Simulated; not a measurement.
Results of a calculation; reference values are marked as such.
Species: Sn2+. Configuration: [Kr] 4d10 5s2.

Code: a radial shooting solver on a logarithmic mesh with Libxc functionals. Model: scalar-relativistic Kohn-Sham, LDA (Slater exchange, VWN5 correlation), spin-polarised, spherical densities, finite nucleus; Fermi nuclear charge, rms radius 4.6519 fm.

Energy parts (hartree):
total: -6170.94233
kinetic: 6440.93089
electron-nucleus: -14896.64140
Hartree: 2443.70389
exchange-correlation: -158.93572

Orbitals (lengths in bohr, moments of r in powers of bohr; r(max) is where P^2 peaks):
orbital  occ.  eigenvalue (hartree)   r(max)
1s          2             -1065.587  0.01880
2s          2             -161.4522   0.1062
2p          6             -145.0985  0.08496
3s          2             -31.65958   0.3079
3p          6             -26.31381   0.3012
3d         10             -18.05634   0.2508
4s          2              -5.55828   0.7449
4p          6              -3.93788   0.7875
4d         10              -1.59491   0.8861
4f          0              -0.15487    5.231
5s          2              -0.97502    1.939
5p          0              -0.66620    2.298
5d          0              -0.31412    3.480
6s          0              -0.32643    4.678

The highest occupied level is 5s at -26.532 eV. Summed over all electrons, <r^2> = 34.36 bohr^2, which gives a Langevin (diamagnetic) susceptibility term of -27.2 x 10^-6 cm^3/mol. The density falls to 0.001 e/bohr^3 at r = 3.67 bohr. The electron density at the nucleus is 1.958e+05 e/bohr^3 (large components only).

The calculation behind this took 3.9 s (wall time) on one thread (processor not recorded).
